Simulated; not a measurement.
`[BH2][SnH]([CH3])[SiH3]` + `O[Si]Br` → `[SiH3]O[Si]Br` + `[BH2][SnH2][CH3]`  (cleavage of the Si–Sn bond)

Computed with an electronic-structure code on PBE0-D4/def2-TZVP structures; ΔE is electronic, products minus reactants. CCSD(T)/CBS adds triple-zeta CCSD(T) − MP2 to the extrapolated MP2 energy (def2 sets, frozen cores). DFT in def2-TZVPP. B3LYP here is the variant with VWN-RPA as its local correlation; programs differ in this. Elements past krypton have def2 core potentials. For Br, Sn outer-core shells are correlated without core-valence functions, which leaves a few kJ/mol of doubt a bond. Scalar relativity is left out up to krypton. One conformer a species, not always the lowest.

`[BH2][SnH]([CH3])[SiH3]`:

Z-matrix (Å, degrees):
```
Sn
C 1 2.152
Si 1 2.577 2 107.6
B 1 2.236 2 113.8 3 -118.9
H 1 1.716 2 108.2 3 115.3
H 2 1.090 1 110.0 3 -176.4
H 2 1.090 1 110.0 3 -56.4
H 2 1.090 1 109.8 3 63.7
H 3 1.489 1 110.2 2 -61.8
H 3 1.488 1 111.5 2 178.0
H 3 1.488 1 110.3 2 57.5
H 4 1.195 1 120.8 2 29.1
H 4 1.194 1 121.0 2 -154.3
```

`O[Si]Br`:

Z-matrix (Å, degrees):
```
O
Si 1 1.636
H 1 0.963 2 120.7
Br 2 2.289 1 101.2 3 0.0
```

`[SiH3]O[Si]Br`:

```xyz
7

Si    0.418   -0.839   -0.074
O     0.139    0.585   -0.887
Si   -0.575    2.043   -0.784
Br   -1.501    1.963    1.312
H     1.153   -0.559    1.181
H    -0.874   -1.504    0.219
H     1.239   -1.689   -0.967
```

`[BH2][SnH2][CH3]`:

Cartesian coordinates in Å:
```
B 1.621 -0.492 -1.218
Sn 0.293 0.699 0.151
C -1.493 -0.333 0.743
H 1.366 -1.622 -1.514
H 2.615 -0.006 -1.669
H -0.157 2.177 -0.595
H 1.166 1.120 1.568
H -2.093 -0.573 -0.135
H -1.234 -1.260 1.255
H -2.084 0.290 1.415
```

```csv
level,ΔE (kJ/mol),difference from CCSD(T)/CBS
PBE-D4,-42.1,21.4
B3LYP-D4,-66.6,-3.1
B2PLYP,-68.2,-4.7
PBE0,-49.3,14.2
MP2/def2-TZVPP,-67.8,-4.3
SCS-MP2/def2-TZVPP,-75.0,-11.5
CCSD/def2-TZVPP,-70.9,-7.4
CCSD(T)/def2-TZVPP,-67.4,-3.9
SCS-MP2/def2-QZVPP,-73.6,-10.1
CCSD/CBS(def2),-67.0,-3.5
CCSD(T)/CBS,-63.5,0
```

Largest T1 diagnostic among the species: 0.013.

From PBE to PBE0 (25 % exact exchange), in def2-TZVPP and without D4, ΔE moves by −8.1 kJ/mol. In def2-TZVPP, CCSD(T) changes the Hartree–Fock value by +25.0 kJ/mol (the triples alone add +3.5 kJ/mol) and MP2 changes it by +24.6 kJ/mol.

CCSD(T)/CBS has its own doubt, a few kJ/mol and more with outer-core shells, so smaller differences from it don't rank the levels.

Wall times of runs on species here (4 to 13 atoms): PBE-D4/def2-TZVPP single point (4 runs), 2.5 to 8.5 s each on 2 to 4 threads; PBE0-D4/def2-TZVPP single point (4 runs), 3.2 to 9.6 s each on 2 to 4 threads; B3LYP-D4/def2-TZVPP single point (4 runs), 5 to 11 s each on 2 to 4 threads; PBE0-D4/def2-TZVP relaxation (4 runs), 20 to 75 s each on 2 to 4 threads; CCSD(T)/def2-TZVPP single point (4 runs), 70 s to 2.7 min each on 2 to 4 threads; PBE0-D4/def2-TZVP vibrational analysis (3 runs), 2.3 to 2.8 min each on 2 threads. They ran on Arm Neoverse V1 or Intel Xeon Platinum 8559C (where recorded). Some hosts were shared, and the program was a development build.
